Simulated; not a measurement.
The tin ion Sn2+, 48 electrons, occupied as [Kr] 4d9.75 5s2 6s0.25 (fractional occupations, a model configuration). All-electron calculation, Dirac Kohn-Sham, SOGGA, spin-unpolarised, spherical densities, finite nucleus; open shells are shared between the two j in proportion to 2j + 1; Fermi nuclear charge, rms radius 4.6519 fm. Program: a radial shooting solver on a logarithmic mesh with Libxc functionals.

Unscreened Slater integrals over Kohn-Sham orbitals (hartree). Large and small components are both included.

integral            value
F0(6s1/2,6s1/2)   0.17836
F0(6s1/2,5s1/2)   0.22172
G0(6s1/2,5s1/2)  0.013193
F0(6s1/2,4d5/2)   0.23704
G2(6s1/2,4d5/2)  0.010500
F0(6s1/2,4d3/2)   0.23722
G2(6s1/2,4d3/2)  0.010285
F0(5s1/2,5s1/2)   0.41369
F0(5s1/2,4d5/2)   0.50336
G2(5s1/2,4d5/2)  0.072454
F0(5s1/2,4d3/2)   0.50430
G2(5s1/2,4d3/2)  0.070098
F0(4d5/2,4d5/2)   0.83162
F2(4d5/2,4d5/2)   0.41704
F4(4d5/2,4d5/2)   0.27444
F0(4d5/2,4d3/2)   0.83674
F2(4d5/2,4d3/2)   0.41956
G2(4d5/2,4d3/2)   0.41925
G4(4d5/2,4d3/2)   0.27595
F0(4d3/2,4d3/2)   0.84197
F2(4d3/2,4d3/2)   0.42223

Cost: the run behind this took 0.16 s on one thread (processor not recorded).
